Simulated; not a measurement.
A set of 12 reactions (ligand exchange), with CCSD(T)/CBS values in kJ/mol:

```csv
reaction,ΔE
`CBB(C)[SiH3]` + HCl → `CB([SiH3])Cl` + `BC`,-100.9
`N[SiH2][Si](N)(F)F` + `N[SiH](N)F` → `N[SiH2]N[SiH](N)F` + `N[SiH](F)F`,-91.3
`FB[SiH2][SiH3]` + `O[SiH2]F` → `F[SiH2]O[SiH2][SiH3]` + `BF`,-116.5
`B[SiH](N)P` + PH₃ → `PP` + `B[SiH2]N`,34.7
`B[Se][AlH][CH3]` + `O[SiH3]` → `[CH3][AlH][O][SiH3]` + `B[SeH]`,-37.0
`[F][Zr]([F])([F])[SH]` + H₂S → `[F][Zr]([F])([SH])[SH]` + H–F,78.3
`O[Si](F)(Cl)O[SiH3]` + `CC#CS` → `CC#CS[SiH3]` + `O[Si](O)(F)Cl`,43.7
`C[SiH2]C(F)S` + `[SiH3][TeH]` → `C[SiH2][Te][SiH3]` + `FCS`,-83.0
`C[SiH](O)C(N)=O` + `O[SiH3]` → `C[SiH](O)O[SiH3]` + `NC=O`,-138.2
`CB(N)[TeH]` + PH₃ → `CB(N)P` + H₂Te,41.9
`FB(Cl)O[SiH3]` + `N=C=O` → `O=C=NB(F)Cl` + `O[SiH3]`,34.2
`CB(S)C[SiH3]` + NH₃ → `CB(N)C[SiH3]` + H₂S,-36.5
```

Program: an electronic-structure code. Geometries: PBE0-D4/def2-TZVP. ΔE: electronic, gas phase. CBS: MP2 limit from def2 TZ/QZ plus the TZ coupled-cluster correction, frozen cores. This one scheme is used for every species. DFT in def2-TZVPP. B3LYP here is the variant with VWN-RPA as its local correlation; programs differ in this. Elements past krypton have def2 core potentials. For Se, Te, Zr outer-core shells are correlated without core-valence functions, which leaves a few kJ/mol of doubt a bond. Scalar relativity is left out up to krypton. Each species was taken in one conformer, which may not be the lowest. Close contacts that the SMILES don't draw, and that count in the energies: H···Al 1.94 Å in `B[Se][AlH][CH3]`.

**Question.** Give the mean, mean absolute and largest difference (level minus CCSD(T)/CBS, kJ/mol) for: PBE-D4, r2SCAN-D4, PBE0-D4, ωB97X-V, B2PLYP, PBE, r2SCAN, PBE0, B3LYP, HF/def2-TZVPP, SCS-MP2/def2-TZVPP, HF/def2-QZVPP, SCS-MP2/def2-QZVPP, HF/CBS(def2). (Best estimate.)

**Answer.** The program gave:
```json
{"level": "PBE-D4", "mean": "8.0", "mean absolute": "13.0", "largest": "25.6"}
{"level": "r2SCAN-D4", "mean": "3.6", "mean absolute": "5.9", "largest": "15.9"}
{"level": "PBE0-D4", "mean": "4.1", "mean absolute": "8.0", "largest": "15.8"}
{"level": "ωB97X-V", "mean": "0.8", "mean absolute": "5.1", "largest": "17.9"}
{"level": "B2PLYP", "mean": "-1.7", "mean absolute": "4.9", "largest": "-15.7"}
{"level": "PBE", "mean": "7.9", "mean absolute": "13.1", "largest": "29.6"}
{"level": "r2SCAN", "mean": "3.6", "mean absolute": "6.0", "largest": "14.7"}
{"level": "PBE0", "mean": "4.0", "mean absolute": "8.2", "largest": "19.7"}
{"level": "B3LYP", "mean": "-0.6", "mean absolute": "7.8", "largest": "-21.5"}
{"level": "HF/def2-TZVPP", "mean": "-12.4", "mean absolute": "20.0", "largest": "-56.0"}
{"level": "SCS-MP2/def2-TZVPP", "mean": "-4.3", "mean absolute": "6.0", "largest": "-11.9"}
{"level": "HF/def2-QZVPP", "mean": "-12.7", "mean absolute": "21.2", "largest": "-56.3"}
{"level": "SCS-MP2/def2-QZVPP", "mean": "-4.2", "mean absolute": "6.0", "largest": "-11.8"}
{"level": "HF/CBS(def2)", "mean": "-12.8", "mean absolute": "21.3", "largest": "-56.4"}
```

The largest T1 diagnostic in the set is 0.018, for `N=C=O` (customary mark 0.02).

CCSD(T)/CBS is a level of theory with its own doubt, and the functionals carry their triple-zeta basis error, so these figures describe this set and don't rank the functionals.

Wall times of runs on species here (2 to 15 atoms): PBE-D4/def2-TZVPP single point (44 runs), 0.2 to 4.9 s each on 2 to 4 threads, plus one NVIDIA H100 GPU for 5 of the runs; r2SCAN-D4/def2-TZVPP single point (44 runs), 0.45 to 9.5 s each on 2 to 4 threads, plus one NVIDIA H100 GPU for 5 of the runs; wB97X-V/def2-TZVPP single point (44 runs), 0.4 to 15 s each on 2 to 4 threads, plus one NVIDIA H100 GPU for 5 of the runs; CCSD(T)/def2-TZVPP single point (44 runs), 0.25 s to 17 min each on 2 to 4 threads, plus one NVIDIA H100 GPU for 8 of the runs; MP2/def2-QZVPP single point (29 runs), 2.7 to 53 s each on 2 to 4 threads, plus one NVIDIA H100 GPU for 5 of the runs; PBE0-D4/def2-TZVP vibrational analysis (32 runs), 1.2 s to 7.9 min each on 2 to 4 threads. They ran on various AMD EPYC, Arm Neoverse and Intel Xeon processors (where recorded). Some hosts and some GPUs were shared, and the program was a development build.
